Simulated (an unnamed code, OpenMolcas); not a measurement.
**Errors in the dipole moment**

8 molecules with two or more fluorines; the dipole moment in D, computed less measured. Shapes, held fixed at every level: PBE0-D4/def2-TZVP. No vibrational averaging. Dipoles are compared by magnitude; molecules under 1 D, whose direction can flip, are left out. Programs: unnamed code, OpenMolcas 26.06. Measured values: NIST CCCBDB.

Levels: A = PBE-D4/def2-TZVPP; B = B3LYP/6-31G* (spherical functions); C = B3LYP-D4/def2-TZVPP; D = wB97M-V/def2-TZVPP.

```json
{"molecule": "AsF3 (arsenic trifluoride)", "measured": "2.59", "A": "-0.32", "B": "-0.32", "C": "-0.06", "D": "-0.06"}
{"molecule": "PF3 (phosphorus trifluoride)", "measured": "1.03", "A": "-0.19", "B": "-0.06", "C": "+0.02", "D": "+0.04"}
{"molecule": "CH2F2 (difluoromethane)", "measured": "1.97", "A": "-0.25", "B": "-0.28", "C": "-0.10", "D": "-0.11"}
{"molecule": "CHF3 (trifluoromethane)", "measured": "1.65", "A": "-0.22", "B": "-0.26", "C": "-0.08", "D": "-0.09"}
{"molecule": "C2F3N (cyanotrifluoromethane)", "measured": "1.33", "A": "+0.15", "B": "+0.14", "C": "+0.07", "D": "+0.07"}
{"molecule": "C2H2F2 (vinylidene fluoride)", "measured": "1.38", "A": "-0.39", "B": "-0.43", "C": "-0.21", "D": "-0.24"}
{"molecule": "C2HF3 (trifluoroethylene)", "measured": "1.40", "A": "-0.31", "B": "-0.29", "C": "-0.17", "D": "-0.18"}
{"molecule": "C2H3F3 (SMILES CC(F)(F)F)", "measured": "2.32", "A": "-0.18", "B": "-0.31", "C": "-0.03", "D": "-0.04"}
```

Question: Sum up the errors.

Answer: 
```tsv
level	kind	mean error	mean absolute error	worst case
PBE-D4/def2-TZVPP	GGA	-0.214	0.251	C2H2F2
B3LYP/6-31G* (spherical functions)	global hybrid	-0.226	0.261	C2H2F2
B3LYP-D4/def2-TZVPP	global hybrid	-0.070	0.092	C2H2F2
wB97M-V/def2-TZVPP	range-separated hybrid	-0.076	0.104	C2H2F2
```

On this set B3LYP-D4/def2-TZVPP has the smallest mean absolute error and B3LYP/6-31G* (spherical functions) the largest. PBE-D4/def2-TZVPP is too low in 7 of 8; B3LYP/6-31G* (spherical functions) is too low in 7 of 8; B3LYP-D4/def2-TZVPP is too low in 6 of 8; wB97M-V/def2-TZVPP is too low in 6 of 8. The tabulated values of C2F3N, C2HF3 are in doubt (older tables, estimates, or at odds with other calculations) and kept here. Over the 6 molecules whose values aren't doubted the mean absolute errors are A 0.258; B 0.277; C 0.083; D 0.097. The smallest two are near a tie. The largest two are near a tie. Relativity is left out for As. The set is small.

Wall times: PBE-D4/def2-TZVPP single point in the unnamed code (8 runs, 4 to 8 atoms), 0.5 to 2.6 s each on 2 to 4 threads; B3LYP-D4/def2-TZVPP single point in the unnamed code (8 runs, 4 to 8 atoms), 0.65 to 3.7 s each on 2 to 4 threads; wB97M-V/def2-TZVPP single point in the unnamed code (8 runs, 4 to 8 atoms), 1.6 to 8.5 s each on 2 to 4 threads; PBE0-D4/def2-TZVP vibrational analysis in the unnamed code (8 runs, 4 to 8 atoms), 7 to 83 s each on 2 to 4 threads. They ran on various Arm Neoverse and Intel Xeon processors (where recorded). The times give a sense of scale, and aren't a controlled comparison. Some hosts were shared, so the times are rough. The unnamed code was a development build.
